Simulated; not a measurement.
Ba4+, configuration [Kr] 4d10 5s2 5p3.5 6s0.5 (fractional occupations, a model configuration).

Calculated with a radial shooting solver on a logarithmic mesh with Libxc functionals: Dirac Kohn-Sham, PBE, spin-unpolarised, spherical densities, finite nucleus; open shells fill j = l - 1/2 first; Fermi nuclear charge, rms radius 4.8378 fm.

Energy parts (Ry):
part                       energy
total                 -16269.8142
kinetic                17367.7467
electron-nucleus      -39407.7201
Hartree                 6163.8487
exchange-correlation    -393.6895

Orbitals (lengths in bohr, moments of r in powers of bohr; <r^-3> diverges for s and p1/2; r(90%) holds 90 % of the orbital's charge):
orbital  occ.  eigenvalue (Ry)  <r^-3>   <1/r>  r(90%)
1s1/2       2        -2739.262       -   60.70  0.0461
2s1/2       2        -435.4709       -   14.25   0.170
2p1/2       2        -410.4020       -   14.23   0.151
2p3/2       4        -382.3437    6295   12.99   0.159
3s1/2       2        -94.40232       -   5.121   0.429
3p1/2       2        -83.87768       -   5.033   0.423
3p3/2       4        -78.45319    1247   4.725   0.440
3d3/2       4        -59.98598   202.6   4.585   0.414
3d5/2       6        -58.82958   185.5   4.506   0.420
4s1/2       2        -21.00879       -   2.104   0.968
4p1/2       2        -17.17944       -   1.999    1.01
4p3/2       4        -16.04595   261.5   1.900    1.05
4d3/2       4         -9.78433   34.62   1.677    1.19
4d5/2       6         -9.59064   31.43   1.652    1.20
5s1/2       2         -5.30031       -  0.8478    2.23
5p1/2       2         -4.22146       -  0.7635    2.47
5p3/2     1.5         -4.03428   43.33  0.7326    2.55
5d3/2       0         -2.50679   4.360  0.5692    3.30
5d5/2       0         -2.48250   3.984  0.5635    3.33
6s1/2     0.5         -2.10947       -  0.4015    4.56
6p1/2       0         -1.77254       -  0.3604    5.08
6p3/2       0         -1.72385   11.39  0.3502    5.21
7s1/2       0         -1.12393       -  0.2379    7.75

The highest occupied level is 6s1/2 at -28.701 eV. The configuration is held as typed, so some empty levels lie below it. The electron density at the nucleus is 3.228e+05 e/bohr^3. Summed over all electrons, <r^2> = 36.94 bohr^2, which gives a Langevin (diamagnetic) susceptibility term of -29.3 x 10^-6 cm^3/mol. The density falls to 0.001 e/bohr^3 at r = 3.87 bohr.

Time and hardware: the run behind this needed 0.19 s (wall time) on one thread (processor not recorded).
